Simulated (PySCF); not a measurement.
How PBE and B3LYP compare on the dipole moment of molecules with a metal or metalloid centre.

Values in D, from PySCF. Where two bases are given, the first is that of PBE. B3LYP is a level with its own limits.

```
system                                       basis   PBE  B3LYP  PBE − B3LYP
---------------------------------------  ---------  ----  -----  -----------
Al(H)(OMe)(SiH3) singlet                 def2-TZVP  1.07   1.12        -0.05
CB(C)/C=C/[SiH](Cl)Cl singlet             def2-SVP  1.88   1.86         0.02
Sn(F)(I)3 singlet                        def2-TZVP  1.88   2.02        -0.14
Mg(SH)(OSiH3) singlet                    def2-TZVP  0.83   0.74         0.09
Sn(H)2(Me)(OMe) singlet                  def2-TZVP  1.89   2.00        -0.10
In(Vi)2(NH2) singlet                     def2-TZVP  0.13   0.04         0.09
Si(H)(Cl)(Et)(Vi) singlet                def2-TZVP  1.72   1.76        -0.05
In(All)(H)2 singlet                      def2-TZVP  0.81   0.83        -0.02
F[SiH2][NH][Ge]([Cl])([Cl])[Cl] singlet  def2-TZVP  1.82   1.89        -0.07
Si(H)(Br)2(OH) singlet                   def2-TZVP  1.04   1.00         0.04
Te(iPr)(OSiH3) singlet                   def2-TZVP  2.08   2.19        -0.11
Ge(Vi)(OH)(NH2)2 singlet                 def2-TZVP  1.68   1.86        -0.18
Zn(GeH3)(OSiH3) singlet                  def2-TZVP  2.00   1.97         0.03
C[SiH2]CC[SiH2]C singlet                  def2-SVP  0.93   0.86         0.07
Mg(NH2)(OSiH3) singlet                   def2-TZVP  2.27   2.16         0.11
B(H)(NH2)(NMe2) singlet                  def2-TZVP  1.27   1.21         0.06
B(CF3)(Me)2 singlet                      def2-TZVP  2.47   2.63        -0.16
Al(I)(Me)2 singlet                       def2-TZVP  2.11   2.18        -0.06
Al(F)(OSiH3)2 singlet                    def2-TZVP  1.03   1.10        -0.07
Ge(OH)(SiH3)3 singlet                    def2-TZVP  1.00   1.12        -0.12
Al(Me)(Et)(Vi) singlet                    def2-SVP  0.08   0.10        -0.02
[SiH3]CC[SiH2]Cl singlet                 def2-TZVP  1.33   1.42        -0.08
B(Vi)(OH)2 singlet                       def2-TZVP  1.25   1.29        -0.04
Al(Cl)3(OH2) singlet                     def2-TZVP  4.98   5.08        -0.10
```

The mean difference from B3LYP is -0.04 D (median -0.05) and the mean absolute one 0.08 D (median 0.07); PBE lies above in 8 and below in 16 of 24 cases. It is closest for Al(Me)(Et)(Vi) singlet (-0.02), CB(C)/C=C/[SiH](Cl)Cl singlet (0.02), In(All)(H)2 singlet (-0.02) and furthest off for Ge(Vi)(OH)(NH2)2 singlet (-0.18), B(CF3)(Me)2 singlet (-0.16), Sn(F)(I)3 singlet (-0.14).
